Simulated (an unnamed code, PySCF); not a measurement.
Constitutional and geometric isomers with formula C5H6. All species are isolated molecules in the gas phase. One relaxed conformer stands for each flexible species; it need not be the lowest. Strings in code marks are SMILES.

Quantity: electronic energy of isomers of C5H6 relative to `C1=CCC=C1`, in kcal/mol.

Level 1: B3LYP/cc-pVTZ // B3LYP-D3(BJ)/def2-TZVP (unnamed code)
Level 2: PBE-D3(BJ)/def2-TZVP // B3LYP-D3(BJ)/def2-TZVP (PySCF)
Level 3: B3LYP/6-311+G** // B3LYP-D3(BJ)/def2-TZVP (PySCF)
Level 4: HF/STO-3G // B3LYP-D3(BJ)/def2-TZVP (PySCF)

```
species      level 1  level 2  level 3  level 4
-----------  -------  -------  -------  -------
`CC=C1C=C1`     52.1     52.7     52.7     69.3
`C=C=C=CC`      30.1     33.5     30.5     59.9
`C=C=CC=C`      23.3     27.8     23.8     56.0
```
